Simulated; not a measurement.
Reactions of ClF2HSi (`F[SiH](F)Cl`).

Program: an electronic-structure code. Geometries: PBE0-D4/def2-TZVP. ΔE: electronic, gas phase. CBS: MP2 limit from def2 TZ/QZ plus the TZ coupled-cluster correction, frozen cores. This one scheme is used for every species. Functionals use def2-TZVPP. For Ge outer-core shells are correlated without core-valence functions, which leaves a few kJ/mol of doubt a bond. Scalar relativity is left out up to krypton. One conformer a species, not always the lowest.

| reaction | PBE0-D4 (kJ/mol) |
| --- | --- |
| `F[SiH](F)Cl` + `O[SiH2]O` → `O[SiH2]O[SiH](F)F` + HCl | -28 |
| `F[SiH](F)Cl` + `[SiH3]N[SiH2]Cl` → `F[Si](F)(Cl)N[SiH2]Cl` + SiH₄ | -27 |
| `F[SiH](F)Cl` + H₂S → `F[SiH](F)S` + HCl | 39 |
| `F[SiH](F)Cl` + `O[SiH3]` → `F[SiH](Cl)O[SiH3]` + H–F | 14 |
| `F[SiH](F)Cl` + `C=C[SiH2]O` → `C=C[SiH2]O[SiH](F)F` + HCl | -34 |
| `F[SiH](F)Cl` + `B1CO1` → `F[Si@H](Cl)[C@H]1BO1` + H–F | 139 |
| `F[SiH](F)Cl` + `[SH][GeH3]` → `F[SiH](Cl)[S][GeH3]` + H–F | 69 |
| `F[SiH](F)Cl` + `O[SiH2]S` → `F[SiH](F)O[SiH2]S` + HCl | -25 |
| `F[SiH](F)Cl` + `N=C=O` → `O=C=N[SiH](F)Cl` + H–F | 45 |
| `F[SiH](F)Cl` + `S[SiH2]Cl` → `F[SiH](Cl)S[SiH2]Cl` + H–F | 75 |

(1) Give the CCSD(T)/CBS values in the same order. (An estimate is asked.)

Largest T1 diagnostic: 0.018, for `N=C=O`.

## Answers

(1) The program gave: -36, -23, 43, 12, -42, 144, 76, -33, 47, 85 kJ/mol.

Wall times of runs on species here: PBE0-D4/def2-TZVP vibrational analysis (19 runs), 1.2 s to 4 min each. They ran on 2 to 4 threads of various AMD EPYC and Arm Neoverse processors (where recorded), plus one NVIDIA H100 GPU for one of the runs. Some shared hosts and GPUs; development build.
